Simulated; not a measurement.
## Ligand exchange: C2H3Cl3 + Bi(CH3)F2 → CCl3F + Bi(CH3)2F

Species: C2H3Cl3 `CC(Cl)(Cl)Cl`, singlet; Bi(CH3)F2, singlet; CCl3F (trichlorofluoromethane) `FC(Cl)(Cl)Cl`, singlet; Bi(CH3)2F, singlet. The partners trade CH3 for F: C–CH3 and Bi–F bonds give way to C–F and Bi–CH3.

Shapes, held fixed at every level: PBE0-D4/def2-TZVP. Programs: an electronic-structure code. The zero-point and thermal change to 298 K, harmonic and unscaled (PBE0-D4/def2-TZVP), is -4.5 kJ/mol.

(1) Estimate ΔH(298 K) of this reaction.

Results:

(1) The highest level, CCSD(T)/def2-TZVPP, gives ΔH(298 K) = +125.0 kJ/mol; the levels span +116.7 to +131.7. The column of differences is taken from that level and isn't an error. No measured value is set beside it here. For atoms past krypton def2 sets carry core potentials with scalar relativity. Outer-core shells of Bi are correlated, in sets that cover them unevenly. Core time is wall time times threads, on shared x86 and Arm servers, and rough.

```
               level                    kind  ΔH(298 K) (kJ/mol)  less CCSD(T)/def2-TZVPP core time (sum over the molecules)
       HF/def2-TZVPP            Hartree–Fock              +128.6                     +3.6                                  –
r2SCAN-D4/def2-TZVPP                meta-GGA              +127.9                     +2.9                               67 s
 B3LYP-D4/def2-TZVPP           global hybrid              +130.0                     +5.0                               63 s
  wB97M-V/def2-TZVPP  range-separated hybrid              +126.6                     +1.6                            2.6 min
   B2PLYP/def2-TZVPP           double hybrid              +131.7                     +6.7                               77 s
    CCSD(T)/def2-SVP   coupled cluster or CI              +116.7                     -8.3                               64 s
       CCSD/def2-SVP   coupled cluster or CI              +117.9                     -7.1                                  –
  CCSD(T)/def2-TZVPP   coupled cluster or CI              +125.0                      0.0                             26 min
```

Cost: 28 timed runs behind this (inputs of 5 to 10 atoms) took 1.1 s to 1.9 min of wall time each (median 4.6 s), on 2 to 4 threads of various Arm Neoverse and Intel Xeon processors (where recorded). Of these: CCSD(T)/def2-SVP single point (4 runs), 1.1 to 4.3 s each; r2SCAN-D4/def2-TZVPP single point (4 runs), 2 to 4 s each; wB97M-V/def2-TZVPP single point (4 runs), 4.4 to 10 s each; PBE0-D4/def2-TZVP vibrational analysis (4 runs), 34 s to 1.9 min each. The times give a sense of scale, and aren't a controlled comparison. Some hosts were shared, so the times are rough. The program was a development build.
